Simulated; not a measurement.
A set of 12 reactions (hydrolysis), with CCSD(T)/CBS values in kJ/mol:

```tsv
reaction	ΔE
`N=C([SiH3])Cl` + H₂O → `N=C(O)Cl` + SiH₄	27.5
`FC[TeH]` + H₂O → `OC[TeH]` + H–F	-6.3
`OB(O)[Se]C(F)(F)F` + H₂O → `OB(O)O` + `FC(F)(F)[SeH]`	-62.9
`N=C(F)O[SiH3]` + H₂O → `N=C(O)F` + `O[SiH3]`	-16.4
`CB(C)F` + H₂O → `CB(C)O` + H–F	11.1
`CCC[SiH2]O` + H₂O → `CCCO` + `O[SiH3]`	83.4
`CO[SiH2][CH](F)[InH2]` + H₂O → `[OH][InH2]` + `CO[SiH2]CF`	-29.9
`C[N](C)[GeH]` + H₂O → `[OH][GeH]` + `CNC`	16.8
`C=[CH][GaH][Cl]` + H₂O → `[OH][GaH][Cl]` + `C=C`	-59.9
`C=C[CH2][AlH][Cl]` + H₂O → `O[CH2][AlH][Cl]` + `C=C`	96.6
`[NH2][Al]([F])[Br]` + H₂O → `[OH][Al]([F])[Br]` + NH₃	-37.7
`CBS[SiH3]` + H₂O → `CBO` + `[SiH3]S`	-48.7
```

Calculated with an electronic-structure code (gas phase, PBE0-D4/def2-TZVP geometries, no zero-point term in ΔE). CCSD(T)/CBS is the MP2 limit (def2-TZVPP, def2-QZVPP) plus CCSD(T) − MP2 in def2-TZVPP, frozen cores. This one scheme is used for every species. Functionals use def2-TZVPP. B3LYP here is the variant with VWN-RPA as its local correlation; programs differ in this. Elements past krypton have def2 core potentials. For Br, Ga, Ge, In, Se, Te outer-core shells are correlated without core-valence functions, which leaves a few kJ/mol of doubt a bond. Scalar relativity is left out up to krypton. One conformer a species, not always the lowest. Close contacts that the SMILES don't draw, and that count in the energies: In···O 2.47 Å in `CO[SiH2][CH](F)[InH2]`.

(1) Give the mean, mean absolute and largest difference (level minus CCSD(T)/CBS, kJ/mol) for: PBE-D4, r2SCAN-D4, PBE0-D4, B3LYP-D4, ωB97X-V, B2PLYP, PBE, PBE0, B3LYP, CCSD(T)/def2-TZVPP, HF/def2-QZVPP, SCS-MP2/def2-QZVPP, MP2/CBS(def2), CCSD/CBS(def2). (Estimate.)

The largest T1 diagnostic in the set is 0.017, for `[OH][InH2]` (customary mark 0.02).

CCSD(T)/CBS is a level of theory with its own doubt, and the functionals carry their triple-zeta basis error, so these figures describe this set and don't rank the functionals.

## Answers

(1) The program gave:
```tsv
level	mean	mean absolute	largest
PBE-D4	-2.8	3.9	-16.0
r2SCAN-D4	-4.6	7.1	-19.4
PBE0-D4	-2.5	3.7	-17.9
B3LYP-D4	-6.1	7.4	-13.4
ωB97X-V	-7.2	9.0	-20.9
B2PLYP	-8.7	10.0	-18.8
PBE	-6.7	7.6	-19.5
PBE0	-6.1	6.8	-21.1
B3LYP	-12.4	14.8	-24.6
CCSD(T)/def2-TZVPP	-3.5	3.5	-8.4
HF/def2-QZVPP	-17.8	21.8	-33.8
SCS-MP2/def2-QZVPP	-3.3	3.4	-9.9
MP2/CBS(def2)	2.9	4.2	15.1
CCSD/CBS(def2)	-2.1	2.7	-5.2
```

Wall times of runs on species here (2 to 15 atoms): PBE-D4/def2-TZVPP single point (34 runs), 0.2 to 8 s each on 2 to 4 threads, plus one NVIDIA H100 GPU for 2 of the runs; r2SCAN-D4/def2-TZVPP single point (34 runs), 0.45 to 10 s each on 2 to 4 threads, plus one NVIDIA H100 GPU for 2 of the runs; MP2/def2-QZVPP single point (24 runs), 4.3 to 57 s each on 2 to 4 threads, plus one NVIDIA H100 GPU for 2 of the runs; PBE0-D4/def2-TZVP vibrational analysis (30 runs), 0.8 s to 4.6 min each on 2 to 4 threads, plus one NVIDIA H100 GPU for one of the runs. They ran on various AMD EPYC, Arm Neoverse and Intel Xeon processors (where recorded). Some hosts and some GPUs were shared, so the times are rough. The program was a development build.
